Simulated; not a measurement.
Neutral dubnium, 105 electrons, occupied as [Rn] 5f14 6d2 7s2 7p1 (not the ground configuration).

Calculated with a radial shooting solver on a logarithmic mesh with Libxc functionals: scalar-relativistic Kohn-Sham, PBEsol, spin-polarised, spherical densities, point nucleus; open shells are filled with parallel spins first (spin-orbit coupling, left out, can overturn this in heavy ions).

Energy parts (eV):
| part | energy |
|---|---|
| total | -1075137.27 |
| kinetic | 1366276.80 |
| electron-nucleus | -2815518.22 |
| Hartree | 390303.42 |
| exchange-correlation | -16199.27 |

Orbitals (lengths in bohr, moments of r in powers of bohr; <r^-3> diverges for s and p1/2; r(90%) holds 90 % of the orbital's charge):
| orbital | occ. | eigenvalue (eV) | r(90%) | <r> | <r^-3> |
|---|---|---|---|---|---|
| 1s up | 1 | -162328.8 | 0.0208 | 0.01100 | - |
| 1s down | 1 | -162328.8 | 0.0208 | 0.01100 | - |
| 2s up | 1 | -32040.13 | 0.0728 | 0.04619 | - |
| 2s down | 1 | -32040.10 | 0.0728 | 0.04619 | - |
| 2p up | 3 | -24998.56 | 0.0743 | 0.04521 | 85510 |
| 2p down | 3 | -24998.52 | 0.0743 | 0.04521 | 85510 |
| 3s up | 1 | -8420.527 | 0.177 | 0.1199 | - |
| 3s down | 1 | -8420.516 | 0.177 | 0.1199 | - |
| 3p up | 3 | -6524.816 | 0.192 | 0.1279 | 21890 |
| 3p down | 3 | -6524.805 | 0.192 | 0.1279 | 21890 |
| 3d up | 5 | -5235.114 | 0.181 | 0.1173 | 2101 |
| 3d down | 5 | -5235.092 | 0.181 | 0.1173 | 2101 |
| 4s up | 1 | -2310.894 | 0.367 | 0.2567 | - |
| 4s down | 1 | -2310.866 | 0.367 | 0.2567 | - |
| 4p up | 3 | -1696.853 | 0.409 | 0.2836 | 6161 |
| 4p down | 3 | -1696.825 | 0.409 | 0.2836 | 6161 |
| 4d up | 5 | -1205.437 | 0.431 | 0.2928 | 552.3 |
| 4d down | 5 | -1205.405 | 0.431 | 0.2928 | 552.3 |
| 4f up | 7 | -724.7368 | 0.428 | 0.2806 | 128.8 |
| 4f down | 7 | -724.7077 | 0.428 | 0.2806 | 128.8 |
| 5s up | 1 | -556.5705 | 0.724 | 0.5141 | - |
| 5s down | 1 | -556.5042 | 0.724 | 0.5142 | - |
| 5p up | 3 | -356.6846 | 0.836 | 0.5895 | 1664 |
| 5p down | 3 | -356.6293 | 0.836 | 0.5895 | 1664 |
| 5d up | 5 | -183.9799 | 0.977 | 0.6749 | 127.4 |
| 5d down | 5 | -183.9224 | 0.977 | 0.6747 | 127.5 |
| 6s up | 1 | -87.5984 | 1.57 | 1.108 | - |
| 6s down | 1 | -87.2057 | 1.56 | 1.105 | - |
| 6p up | 3 | -40.1138 | 2.04 | 1.411 | 266.6 |
| 6p down | 3 | -39.3085 | 2.02 | 1.403 | 271.2 |
| 5f up | 7 | -26.4470 | 1.40 | 0.9006 | 17.98 |
| 5f down | 7 | -26.2309 | 1.39 | 0.8960 | 18.09 |
| 7s up | 1 | -8.5740 | 4.34 | 2.974 | - |
| 7s down | 1 | -7.2073 | 4.42 | 3.010 | - |
| 6d up | 2 | -5.5475 | 3.70 | 2.365 | 8.286 |
| 6d down | 0 | -4.2349 | 3.74 | 2.373 | 8.468 |
| 7p up | 1 | -2.4147 | 6.84 | 4.563 | 18.68 |
| 7p down | 0 | -1.3946 | 7.37 | 4.853 | 15.73 |

The highest occupied level is 7p up at -2.415 eV. The configuration is held as typed, so some empty levels lie below it. Spin moment in Bohr magnetons: 3. Summed over all electrons, <r^2> = 98.41 bohr^2, which gives a Langevin (diamagnetic) susceptibility term of -77.9 x 10^-6 cm^3/mol.

Run time: the calculation behind this needed 0.56 s on one thread (processor not recorded).
